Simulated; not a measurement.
Harmonic frequencies (cm⁻¹) at PBE0-D4/def2-TZVP from the program: 56, 86, 154, 249, 277, 464, 470, 558, 582, 750, 834, 840, 889, 934, 942, 1035, 1113, 1323, 1446, 1450, 2200, 2202, 2219, 2656, 3029, 3091, 3117.

Each molecule was computed in one conformer, which needn't be the lowest.

(1) Which molecule is it?
A. `CB([SiH3])S`
B. `[SiH3]CBS`
C. `B[SiH](C)S`
D. `C[SiH2]BS`

Answers

(1) A.

Wall times of runs on species here: PBE0-D4/def2-TZVP vibrational analysis (4 runs), 2.3 to 5.8 min each. They ran on 2 threads of various AMD EPYC and Arm Neoverse processors. Shared hosts; development build.
